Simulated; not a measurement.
Reaction: H2SO4 (SMILES S(=O)(O)(=O)O) + H+ → H3SO4+ (SMILES O=S(=O)(O)[OH2+]) (another site lies 15 kcal/mol lower at wB97M-V/def2-TZVPD)
Each species at its own B3LYP-D3(BJ)/def2-TZVP minimum, one conformer.

Total energies in hartree. Radicals and triplets start from unrestricted determinants; spin-orbit coupling is neglected. Correlated methods leave the cores frozen. No relativity.

```csv
species,HF/cc-pV(T+d)Z,CCSD(T)/cc-pV(T+d)Z,HF/cc-pV(Q+d)Z,CCSD(T)/cc-pV(Q+d)Z,CCSD(T)/cc-pV(D+d)Z,CCSDT(Q)/cc-pV(D+d)Z
1: H2SO4 (SMILES O=S(=O)(O)O),-698.27025,-699.45644,-698.30132,-699.58004,-699.02988,-699.03338
2: H3SO4+ (SMILES O=S(=O)(O)[OH2+]),-698.51875,-699.71933,-698.54889,-699.83812,-699.30801,-699.31208
```

Problem. Work out the proton affinity (electronic), positive where energy is released in kcal/mol: take Hartree-Fock from cc-pV(Q+d)Z, extrapolate the CCSD(T) correlation energy as X^-3 (X = 3, 4), and add CCSDT(Q) - CCSD(T) in cc-pV(D+d)Z. 1 hartree = 627.51 kcal/mol.

Solution. 
Species 1: correlation (64·(-1.27872) - 27·(-1.18619))/37 = -1.34624; step -0.00350; E1 = -698.30132 + (-1.34624) + (-0.00350) = -699.65106
H+ has no electrons: E = 0
Species 2: correlation (64·(-1.28923) - 27·(-1.20058))/37 = -1.35392; step -0.00407; E2 = -698.54889 + (-1.35392) + (-0.00407) = -699.90688
+1·E1 -1·E2 = 0.25582 hartree = 160.5 kcal/mol.
